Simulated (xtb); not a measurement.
Here is a job for xtb.
```
$ xtb coord --gfn 2 --chrg 1 --uhf 1 --json

# file coord
$coord
      0.3740542410       3.8410500077      -1.6458942336  si
     -0.1912483718       0.0697145479       1.0576483803  si
      3.8696123488      -1.8039572006      -0.1396640832  si
     -4.0837159565      -2.1144341762       0.8246328659  si
      2.7506711174       5.0994476225      -1.0547596694  h
      0.2734495685       2.8580004748      -4.2178594316  h
     -1.8415344046       5.3247332121      -0.9616786391  h
      0.2301093046       0.9834504572       3.6577584600  h
      5.9565564712      -0.1196846703       0.4974074933  h
      3.6893767906      -2.2779607760      -2.8509653268  h
      3.8850619559      -4.1264223119       1.3431460867  h
     -3.9686040644      -4.3362497340       2.4632897697  h
     -6.1286414705      -0.4176622414       1.5851770876  h
     -4.4082771932      -2.8808766678      -1.8156367663  h
$end
```

### Question
Predict the total energy from GFN2-xTB (xtb).

### Answer
-11.5426 Eh

### Question
Estimate the partial charges in atom order that GFN2-xTB returns for this input.

### Answer
Si1 0.43, Si2 0.30, Si3 0.42, Si4 0.39, H5 -0.03, H6 -0.05, H7 -0.05, H8 -0.08, H9 -0.03, H10 -0.06, H11 -0.05, H12 -0.06, H13 -0.05, H14 -0.07
